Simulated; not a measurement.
A set of 12 reactions (isomerisation), with CCSD(T)/CBS values in kJ/mol:

| reaction | ΔE |
| --- | --- |
| `C[CH](F)[AlH2]` → `[CH3][AlH][CH2]F` | -38.4 |
| `C=C(C)NC=N` → `CC1(N)CC1=N` | 111.6 |
| `C/C=C/CCl` → `CC(C)=CCl` | -10.1 |
| `[SiH3][Si]1([SiH3])BC1` → `C[SiH2][SiH]1B[SiH2]1` | -19.2 |
| `NCC1CO1` → `C=C(O)NC` | -75.0 |
| `C[SiH2]B(F)Cl` → `FB(Cl)C[SiH3]` | -41.2 |
| `C=C[SiH]([SiH3])[SiH3]` → `[SiH3]CC1[SiH2][SiH2]1` | 49.2 |
| `[CH3][Al]([SiH3])[BH]O` → `CO[SiH2][BH][AlH2]` | 161.3 |
| `C[NH][GeH]([F])[Cl]` → `[CH3][Ge]([NH2])([F])[Cl]` | -91.3 |
| `C[NH][InH][CH3]` → `C[CH2][InH][NH2]` | -29.8 |
| `C[Si]1([SiH3])BO1` → `OB1[SiH2]C1[SiH3]` | 68.0 |
| `CC(N)=S` → `C=NCS` | 110.6 |

Computed with an electronic-structure code on PBE0-D4/def2-TZVP structures; ΔE is electronic, products minus reactants. CBS: MP2 limit from def2 TZ/QZ plus the TZ coupled-cluster correction, frozen cores. Functionals use def2-TZVPP. B3LYP here is the variant with VWN-RPA as its local correlation; programs differ in this. Elements past krypton have def2 core potentials. For Ge, In outer-core shells are correlated without core-valence functions, which leaves a few kJ/mol of doubt a bond. Scalar relativity is left out up to krypton. One conformer a species, not always the lowest.

Give the mean, mean absolute and largest difference (level minus CCSD(T)/CBS, kJ/mol) for: PBE-D4, PBE0-D4, ωB97X-V, ωB97M-V, PBE, r2SCAN, B3LYP, HF/def2-TZVPP, MP2/def2-TZVPP, SCS-MP2/def2-TZVPP, CCSD(T)/def2-TZVPP, HF/def2-QZVPP, MP2/def2-QZVPP, HF/CBS(def2). (An estimate is asked.)

The calculation gave: 
```json
{"level": "PBE-D4", "mean": "2.7", "mean absolute": "4.9", "largest": "12.5"}
{"level": "PBE0-D4", "mean": "1.0", "mean absolute": "4.0", "largest": "12.8"}
{"level": "ωB97X-V", "mean": "1.0", "mean absolute": "4.8", "largest": "10.6"}
{"level": "ωB97M-V", "mean": "-1.2", "mean absolute": "3.1", "largest": "-10.4"}
{"level": "PBE", "mean": "3.7", "mean absolute": "4.9", "largest": "14.2"}
{"level": "r2SCAN", "mean": "1.2", "mean absolute": "4.1", "largest": "17.2"}
{"level": "B3LYP", "mean": "4.4", "mean absolute": "7.3", "largest": "15.3"}
{"level": "HF/def2-TZVPP", "mean": "4.1", "mean absolute": "14.0", "largest": "-35.7"}
{"level": "MP2/def2-TZVPP", "mean": "-2.4", "mean absolute": "4.6", "largest": "-14.3"}
{"level": "SCS-MP2/def2-TZVPP", "mean": "-0.5", "mean absolute": "3.4", "largest": "-7.0"}
{"level": "CCSD(T)/def2-TZVPP", "mean": "0.1", "mean absolute": "1.6", "largest": "-5.3"}
{"level": "HF/def2-QZVPP", "mean": "4.1", "mean absolute": "14.3", "largest": "-37.0"}
{"level": "MP2/def2-QZVPP", "mean": "-2.4", "mean absolute": "4.7", "largest": "-15.7"}
{"level": "HF/CBS(def2)", "mean": "4.2", "mean absolute": "14.3", "largest": "-37.2"}
```

The largest T1 diagnostic in the set is 0.016, for `CC(N)=S` (customary mark 0.02).

CCSD(T)/CBS is a level of theory with its own doubt, and the functionals carry their triple-zeta basis error, so these figures describe this set and don't rank the functionals.

Wall-clock times of runs on species here (9 to 15 atoms): PBE-D4/def2-TZVPP single point (24 runs), 1 to 4.9 s each on 2 to 4 threads, plus one NVIDIA H100 GPU for 2 of the runs; wB97X-V/def2-TZVPP single point (24 runs), 2.5 to 16 s each on 2 to 4 threads, plus one NVIDIA H100 GPU for 2 of the runs; B97M-V/def2-TZVPP single point (12 runs), 3.5 to 19 s each on 2 to 4 threads; MP2/def2-QZVPP single point (24 runs), 3.2 to 54 s each on 2 to 4 threads, plus one NVIDIA H100 GPU for 3 of the runs; PBE0-D4/def2-TZVP relaxation (24 runs), 8.5 s to 3.3 min each on 2 to 4 threads, plus one NVIDIA H100 GPU for 3 of the runs; CCSD(T)/def2-TZVPP single point (24 runs), 4.3 s to 18 min each on 2 to 4 threads, plus one NVIDIA H100 GPU for 3 of the runs. They ran on various AMD EPYC, Arm Neoverse and Intel Xeon processors (where recorded). Some hosts and some GPUs were shared, so the times are rough. The program was a development build.
